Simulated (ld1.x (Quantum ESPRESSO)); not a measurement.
## Pseudopotential generation for H: TM semilocal, PBE, scalar-relativistic.

hydrogen (H), norm-conserving Troullier–Martins (semilocal form), made with ld1.x (Quantum ESPRESSO) 7.5 (PBE, scalar-relativistic). Core none, reference 1s1. Waves: 2p channel at 0.1 Ry: rc 1.15 bohr; 1s (bound): rc 1.30 bohr. Local part: the s channel. Core correction: none.

All-electron outer shells of the reference configuration (PBE, scalar-relativistic, ld1.x):

```json
{"shell": "1s", "level (eV)": "-6.49", "outermost node (bohr)": "–", "outermost maximum (bohr)": "1.03"}
```

Problem. Does the generator finish with these settings?

Solution. Yes, a potential is produced and its reference levels are reproduced.

Problem. Estimate the cutoffs (Ry, on a coarse ladder) from which the occupation-weighted sum of valence levels, in a spherical-Bessel basis at the reference potential, stays within 10 and 1 mRy of its value at 400 Ry.

Solution. 21 Ry and 35 Ry.

The calculation behind this needed 0.26 s (wall time) on one thread (processor not recorded).
